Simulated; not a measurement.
Isoelectronic series with 83 electrons, all held in the configuration [Hg] 6p3, which need not be the ground one along the series. All-electron calculation, Dirac Kohn-Sham, PBE, spin-unpolarised, spherical densities, finite nucleus; open shells are shared between the two j in proportion to 2j + 1; Fermi nuclear charge, rms radius of each element as measured or else 0.836 A^(1/3) + 0.57 fm. Program: a radial shooting solver on a logarithmic mesh with Libxc functionals. Total energies (hartree) and mean radii <r> (bohr):

ion    E (hartree)   6p3/2   6p1/2   6s1/2
Fr4+   -24314.6822   2.065   1.875   1.683
Am12+  -30458.7713   1.408   1.286   1.214
Lr20+  -37587.9061   1.107   1.001  0.9634
Rg28+  -45871.5491  0.9208  0.8191  0.7975

Timing: 4 timed runs behind this took 0.14 to 0.15 s of wall time each, on one thread (processor not recorded).
